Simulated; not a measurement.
Valence configurations of Bh I (all share [Rn]). Method: Dirac Kohn-Sham, BLYP, spin-unpolarised, spherical densities, point nucleus; open shells are shared between the two j in proportion to 2j + 1; computed with a radial shooting solver on a logarithmic mesh with Libxc functionals. Energies are relative to 5f14 6d5 7s2; eigenvalues in eV.

valence               E (eV)  e(5f5/2)  e(5f7/2)  e(6d3/2)  e(6d5/2)  e(7p1/2)
5f14 6d5 7s2           0.000   -37.553   -33.472    -5.324    -3.690         -
5f14 6d4.5 7s2 7p0.5   1.666   -39.230   -35.147    -6.611    -4.893    -2.964
5f14 6d6 7s1           3.049   -36.400   -32.321    -4.677    -3.131         -
5f14 6d4 7s2 7p1       3.700   -40.917   -36.833    -7.873    -6.070    -3.583
5f14 6d5 7s1 7p1       6.160   -39.493   -35.412    -7.045    -5.336    -3.364
5f14 6d4.5 7s1 7p1.5   8.236   -41.093   -37.009    -8.227    -6.436    -3.929
5f13 6d6 7s2          33.229   -43.174   -38.962    -6.292    -4.433         -
5f13 6d4 7s2 7p2      44.088   -50.291   -46.071   -11.658    -9.466    -4.903
5f12 6d6.5 7s2 7p0.5  73.747   -50.739   -46.396    -8.754    -6.590    -3.105
5f12 6d4.5 7s2 7p2.5  88.292   -58.116   -53.762   -14.274   -11.782    -5.635

NIST lists [Rn] 5f14 6d5 7s2 as the ground configuration; this level of theory agrees among the configurations tried. The energies are those of spherical spin-averaged densities, not of single terms.

Cost: 10 timed runs behind this took 0.22 to 0.26 s of wall time each (median 0.24 s), on one thread (processor not recorded).
